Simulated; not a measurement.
Reactions of `BCN(B)C`.

Gas-phase electronic energies from the program, PBE0-D4/def2-TZVP geometries. CCSD(T)/CBS adds triple-zeta CCSD(T) − MP2 to the extrapolated MP2 energy (def2 sets, frozen cores). This one scheme is used for every species, atoms too. DFT in def2-TZVPP. B3LYP here is the variant with VWN-RPA as its local correlation; programs differ in this. No spin–orbit coupling; open shells (•) take unrestricted orbitals. Spin–orbit coupling would lower the free atoms: a little for B, C. One conformer a species, not always the lowest.

```json
{"reaction": "`BCN(B)C` → 2 B• + 2 C• + 9 H• + N•", "CCSD(T)/CBS(def2) (kJ/mol)": "5201"}
{"reaction": "`BCN(B)C` + `COC(O)S` → `BSC(O)OC` + `BN(C)C`", "CCSD(T)/CBS(def2) (kJ/mol)": "?"}
{"reaction": "`BCN(B)C` + `BN` → `BNB` + `BN(C)C`", "CCSD(T)/CBS(def2) (kJ/mol)": "-109"}
{"reaction": "`BCN(B)C` → `BN(B)CC`", "CCSD(T)/CBS(def2) (kJ/mol)": "?"}
{"reaction": "`BCN(B)C` + `CCB(C)F` → `BCB(C)F` + `BN(C)CC`", "CCSD(T)/CBS(def2) (kJ/mol)": "-32"}
{"reaction": "`BCN(B)C` + `CNC` → `BN(C)C` + `BN(C)C`", "CCSD(T)/CBS(def2) (kJ/mol)": "-170"}
```

**Question.** Fill in the missing values. (An estimate is asked.)

**Answer.** The program gave: `BCN(B)C` + `COC(O)S` → `BSC(O)OC` + `BN(C)C`: -116.6 kJ/mol; `BCN(B)C` → `BN(B)CC`: -135.7 kJ/mol.

Largest T1 diagnostic: 0.014, for B•.

Wall-clock times of runs on species here (6 to 15 atoms): PBE0-D4/def2-TZVPP single point (11 runs), 0.65 to 10 s each on 2 to 4 threads, plus one NVIDIA H100 GPU for one of the runs; PBE0-D4/def2-TZVP vibrational analysis (7 runs), 9 s to 17 min each on 2 to 4 threads. They ran on various AMD EPYC, Arm Neoverse and Intel Xeon processors (where recorded). Some hosts and some GPUs were shared, and the program was a development build.
